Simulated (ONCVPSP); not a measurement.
**LDA (Perdew-Wang 92) ONCV dataset for barium (Ba), scalar-relativistic all-electron reference.**

ONCVPSP 4.0.1 input, shortened (lines: element, Z, core and valence counts, functional; n l f; lmax; l rc ep ncon nbas qcut; lloc lpopt rc5 dvloc0; l nproj debl; icmod fcfact rcfact), LDA (Perdew-Wang 92), scalar-relativistic:

```
  Ba 56.00   11    1  -001012      upf
    1    0    2.00
    2    0    2.00
    2    1    6.00
    3    0    2.00
    3    1    6.00
    3    2   10.00
    4    0    2.00
    4    1    6.00
    4    2   10.00
    5    0    2.00
    5    1    6.00
    6    0    1.00
    2
    0    3.15    0.00    3    6    2.10
    1    3.45    0.08    4    7    2.50
    2    3.20    0.45    3    7    3.00
    4    3    2.60    1.00
    0    2    1.10
    1    2    0.40
    2    2    1.70
    1    0.15    0.00
```

In the p channel the program set the typed energies aside and used 0.050, 0.450 Ha. In the d channel the program set the typed energies aside and used 0.050, 1.750 Ha.

All-electron outer shells of the reference configuration (LDA (PZ), scalar-relativistic, ld1.x):

```
shell  level (eV)  outermost node (bohr)  outermost maximum (bohr)
   6s       -7.82                   1.95                      3.81
```

What the tests gave:

```json
{
  "Cutoffs needed": "2.0 Ha and 9.5 Ha (the cutoffs (Ha) at which the residual kinetic energy of the hardest occupied pseudo-wave falls to 1 and 0.1 mHa per electron) The cutoffs count occupied waves only; projector 2 of the d channel, the hardest unoccupied one, needs 10 Ha at the loose tolerance.",
  "Ghost test": "ghosts flagged at negative energy: p at -23.2 eV; GHOST(+) flagged for s at 8.0 eV, s at 114.0 eV; a true bound ghost makes a file unfit for plane-wave use",
  "Largest excitation error": "+3.4 meV (all-electron minus pseudo) for 6s0 6p2, out of 4 test configurations",
  "rms error of d²Exc/dni dnj": "16.27 mHa without and 2.73 mHa with the model core"
}
```

Generation and tests took about 5.3 s on one core of a shared server CPU.
